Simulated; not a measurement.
Geometry optimisation, DFT PBE-D3(BJ), scalar-relativistic, plane waves, PAW.

The input (input.yaml):

```yaml
crystal:
  lattice:
    - [7.232976, 0.0, 0.0]
    - [0.0, 7.232976, 0.0]
    - [0.0, 0.0, 7.232976]
  atoms:
    - { symbol: O, position: [0.9434079, 0.6545509, 0.96189] }
    - { symbol: H, position: [0.856611, 0.6355551, 0.861704] }
    - { symbol: H, position: [0.9957886, 0.5331042, 0.9828365] }
    - { symbol: O, position: [0.5855158, 0.4362658, 0.5509833] }
    - { symbol: H, position: [0.521981, 0.3920227, 0.660243] }
    - { symbol: H, position: [0.6151646, 0.3245899, 0.4832986] }
    - { symbol: O, position: [0.5063955, 0.7830283, 0.1273349] }
    - { symbol: H, position: [0.6321158, 0.7911634, 0.0819474] }
    - { symbol: H, position: [0.4560969, 0.6760561, 0.064416] }
    - { symbol: O, position: [0.3605361, 0.3611355, 0.2313756] }
    - { symbol: H, position: [0.4058652, 0.4317984, 0.1270501] }
    - { symbol: H, position: [0.4265798, 0.2449497, 0.2229571] }
    - { symbol: O, position: [0.67341, 0.0975833, 0.9363089] }
    - { symbol: H, position: [0.7417272, 0.1773726, 0.8532534] }
    - { symbol: H, position: [0.6635608, -0.0179959, 0.8694042] }
    - { symbol: O, position: [0.2274881, 0.1933876, 0.9723351] }
    - { symbol: H, position: [0.1663525, 0.1233907, 0.8759263] }
    - { symbol: H, position: [0.2648332, 0.1003999, 1.061163] }
    - { symbol: O, position: [0.2025277, 0.0908663, 0.4701248] }
    - { symbol: H, position: [0.2020051, 0.2065787, 0.4027293] }
    - { symbol: H, position: [0.1432954, 0.0045021, 0.386671] }
    - { symbol: O, position: [0.0382538, 0.7459333, 0.6311748] }
    - { symbol: H, position: [0.0408781, 0.8516669, 0.549045] }
    - { symbol: H, position: [0.0391311, 0.6406307, 0.5484561] }
    - { symbol: O, position: [0.8578854, 0.3415128, 0.3352952] }
    - { symbol: H, position: [0.7885982, 0.4560749, 0.3327244] }
    - { symbol: H, position: [0.9603241, 0.3637314, 0.2519619] }
    - { symbol: O, position: [0.7707704, 0.7810522, 0.4266963] }
    - { symbol: H, position: [0.7056676, 0.884908, 0.4806165] }
    - { symbol: H, position: [0.6731152, 0.7028849, 0.3788932] }
    - { symbol: Na, position: [0.4242394, 0.7660815, 0.7104261] }
    - { symbol: O, position: [0.1628042, 0.7066497, 0.2477118] }
    - { symbol: H, position: [0.1860371, 0.8100843, 0.1635431] }
basis:
  ecutwfc: 420.0
kpoints:
  mp_grid: { grid: [1, 1, 1] }
hamiltonian:
  xc: pbe
  dispersion: d3bj
scf:
  occupations: { method: fermi_dirac, width: 0.05 }
  lower_state_search: "off"
relax:
  f_tol: 0.3
  max_steps: 15
  adjacent_minimum: "off"
```

Run as:

```bash
$ dft run input.yaml --threads 1 --pin off --max-ram 3072MiB --backend cpu --events-out ev --progress --plain --runs-dir out
```

Q: Where does it end, and by what steps?

A: It did not converge within its limit. Limits of this set-up: coarse k mesh. After 14 steps the energy has fallen by 7.687 eV; H21 moved furthest, 1.26 Å. Joined: O7–Na31 (3.08 → 2.44 Å), O19–Na31 (3.33 → 2.60 Å), O28–Na31 (3.24 → 2.43 Å).

```json
{"step": "0", "energy less start (eV)": "0.0000", "largest force component (eV/Å)": "1.344", "accepted": "yes"}
{"step": "1", "energy less start (eV)": "-1.4800", "largest force component (eV/Å)": "1.619", "accepted": "yes"}
{"step": "2", "energy less start (eV)": "-2.5553", "largest force component (eV/Å)": "3.050", "accepted": "yes"}
{"step": "3", "energy less start (eV)": "-3.7066", "largest force component (eV/Å)": "2.576", "accepted": "yes"}
{"step": "4", "energy less start (eV)": "-4.7008", "largest force component (eV/Å)": "2.036", "accepted": "yes"}
{"step": "5", "energy less start (eV)": "-5.5861", "largest force component (eV/Å)": "1.331", "accepted": "yes"}
{"step": "6", "energy less start (eV)": "-6.1265", "largest force component (eV/Å)": "1.319", "accepted": "yes"}
{"step": "7", "energy less start (eV)": "-6.4918", "largest force component (eV/Å)": "1.075", "accepted": "yes"}
{"step": "8", "energy less start (eV)": "-6.8032", "largest force component (eV/Å)": "1.031", "accepted": "yes"}
{"step": "9", "energy less start (eV)": "-6.9263", "largest force component (eV/Å)": "2.748", "accepted": "yes"}
{"step": "10", "energy less start (eV)": "-7.1066", "largest force component (eV/Å)": "1.961", "accepted": "yes"}
{"step": "11", "energy less start (eV)": "-7.2895", "largest force component (eV/Å)": "0.510", "accepted": "yes"}
{"step": "12", "energy less start (eV)": "-7.4044", "largest force component (eV/Å)": "0.748", "accepted": "yes"}
{"step": "13", "energy less start (eV)": "-7.5466", "largest force component (eV/Å)": "0.842", "accepted": "yes"}
{"step": "14", "energy less start (eV)": "-7.6868", "largest force component (eV/Å)": "0.767", "accepted": "yes"}
```

```xyz
33
Lattice="7.2330 0.0000 0.0000 0.0000 7.2330 0.0000 0.0000 0.0000 7.2330" Properties=species:S:1:pos:R:3
O 6.352 4.373 6.695
H 6.806 4.558 5.838
H 6.898 3.626 7.079
O 3.856 3.145 4.413
H 3.975 2.442 5.089
H 3.470 2.714 3.613
O 3.846 5.803 -0.135
H 4.659 5.251 -0.085
H 3.189 5.473 0.588
O 2.712 2.437 1.854
H 2.492 3.432 1.752
H 3.429 2.249 1.210
O 4.374 1.324 6.757
H 5.341 1.435 6.838
H 4.223 0.354 6.903
O 0.613 1.649 7.131
H 0.916 1.466 6.217
H 1.435 1.736 7.658
O 1.964 -0.033 3.420
H 2.110 0.822 2.972
H 2.030 -0.729 2.693
O 0.803 4.999 4.480
H 0.715 5.958 4.293
H 1.007 4.654 3.582
O 6.101 1.704 2.680
H 5.831 2.583 3.018
H 6.721 1.905 1.948
O 4.970 6.272 3.125
H 5.348 7.172 3.051
H 4.464 6.170 2.300
Na 3.347 5.435 4.734
O 2.136 5.046 1.752
H 1.320 5.175 1.237
```

Time of the run: 28 s on 1 thread of Intel(R) Xeon(R) Platinum 8488C (Sapphire Rapids) (shared host), peak memory 0.46 GiB.
